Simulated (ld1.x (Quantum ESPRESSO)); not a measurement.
**Pseudopotential generation for Mo (Z = 42): ultrasoft, PBEsol, scalar-relativistic.**

- Element: molybdenum (Mo)
- Generator: ld1.x (Quantum ESPRESSO) 7.5
- Type: ultrasoft
- Functional: PBEsol
- Relativity: scalar-relativistic
- Frozen core: [Kr]
- Valence charge: 6
- Reference configuration: 4d5 5s1 5p0
- Partial waves: 5s (bound): rcut 2.00, rcutus 2.70 bohr; 5s channel at 1.3 Ry: rcut 2.00, rcutus 2.70 bohr; 5p (bound, empty): rcut 2.95, rcutus 3.75 bohr; 5p channel at 0.95 Ry: rcut 2.95, rcutus 3.75 bohr; 4d (bound): rcut 1.50, rcutus 1.80 bohr; 4d channel at 0.1 Ry: rcut 1.50, rcutus 1.80 bohr
- Local potential: all-electron potential smoothed inside 3.15 bohr (lloc = -1)
- Core correction: none
- Augmentation charge: PSQ, radius 1.65 bohr

Task: Does the generator finish with these settings?

Result: No. ld1.x (Quantum ESPRESSO) 7.5 stopped with "chargeps: negative rho": the pseudo-density turned negative during the self-consistent test, most likely because a state had been found with a wrong node count and its wave set to zero before. Before that it printed "Warning: n=1, l=0 expected 0 nodes, found 1".

Time and hardware: the calculation behind this lasted 0.4 s of wall time on one thread (processor not recorded).
